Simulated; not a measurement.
Species: the lawrencium ion Lr43+. Configuration: [Kr] 4d10 4f14 (the NIST ground configuration). All-electron calculation, non-relativistic Kohn-Sham, LB94 model potential, spin-polarised, spherical densities, point nucleus; relativity is left out, which matters for an element this heavy. Program: a radial shooting solver on a logarithmic mesh with Libxc functionals.

Normalised radial functions P(r) = r R(r), r in bohr:

```
   r/bohr * 4p (the largest magnitude, 2.07, reaches the edge; | marks zero)
 0.001452                             *
 0.002081                             *
 0.002982                             |*
 0.004274                             |*
 0.006127                             | *
 0.008852                             |   *
  0.01269                             |     *
  0.01819                             |        *
  0.02607                             |           *
  0.03736                             |          *
  0.05355                             |  *
  0.07737                   *         |
   0.1109            *                |
    0.159                          *  |
   0.2278                             |                    *
   0.3266                             |                          *
   0.4718                             |            *
   0.6763                             | *
   0.9694                             *
```

4p: eigenvalue -2893.5 eV, 2 radial nodes at r = 0.0589, 0.167 bohr, <r> = 0.308 bohr, 90 % of the charge inside 0.440 bohr.

The calculation behind this took 0.23 s on one thread (processor not recorded).
